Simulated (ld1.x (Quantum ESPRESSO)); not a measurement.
# Pseudopotential generation for curium (Cm): TM, LDA (PZ), scalar-relativistic.

ld1.x (Quantum ESPRESSO) 7.5 was run on this input:

```
&input
   title='Cm', zed=96., rel=1, dft='PZ', iswitch=3,
   config='[Rn] 5f7 6d1.5 7s1.5 7p0',
   nld=3, rlderiv=4.45, eminld=-6.0, emaxld=5.0, deld=0.02
 /
 &inputp
   pseudotype=2, tm=.true., lloc=-1, rcloc=2.85,
   nlcc=.false.,
   file_pseudopw='Cm.UPF', file_wfcaegen='ae.wfc', file_wfcncgen='nc.wfc', file_beta='beta', file_chi='chi'
 /
3
6S  1  0   2.00   0.00  1.95  1.95  0.0
6P  2  1   6.00   0.00  2.00  2.00  0.0
6D  3  2   1.50   0.00  4.10  4.10  0.0
 &test
   configts(1)='6s2 6p6 6d1.5 7s1.5 7p0'
 /
```

Command:

```bash
ld1.x < Cm.in > Cm.out
```

Resulting log (shortened: banner, matrices, multipoles, cross overlaps and the repeated all-electron block are left out):

```
[... start of the log left out ...]
      Matching radius rcloc =   2.8500

      Local pseudo, rcloc= 2.817 Estimated cut-off energy=     3.14 Ry

      Wfc   6S  rcut= 1.936  Using Troullier-Martins method

      Wfc   6P  rcut= 1.985  Using Troullier-Martins method

      Wfc   6D  rcut= 4.099  Using Troullier-Martins method

     ------------------- End of pseudopotential generation -------------------

     Computing logarithmic derivative in   4.44563

       Warning: n=1, l=0 expected 0 nodes, found 1
       Setting wfc to zero for this iteration
       (This warning will only be printed once per wavefunction)

       Warning: n=2, l=1 expected 0 nodes, found 1
       Setting wfc to zero for this iteration
       (This warning will only be printed once per wavefunction)

       Warning: n=3, l=2 expected 0 nodes, found 1
       Setting wfc to zero for this iteration
       (This warning will only be printed once per wavefunction)

       Warning: n=2, l=0 expected 1 nodes, found 2
       Setting wfc to zero for this iteration
       (This warning will only be printed once per wavefunction)

 %%%%%%%%%%%%%%%%%%%%%%%%%%%%%%%%%%%%%%%%%%%%%%%%%%%%%%%%%%%%%%%%%%%%%%%%%%%%%%
     Error in routine run_pseudo (1):
     Errors in PS-KS equation
 %%%%%%%%%%%%%%%%%%%%%%%%%%%%%%%%%%%%%%%%%%%%%%%%%%%%%%%%%%%%%%%%%%%%%%%%%%%%%%

     stopping ...
```

The run stopped because the pseudo-atom solver did not find the valence states with the expected number of nodes, which is the usual sign of a ghost state.

The run took about 1.5 s on one core of a shared server CPU.
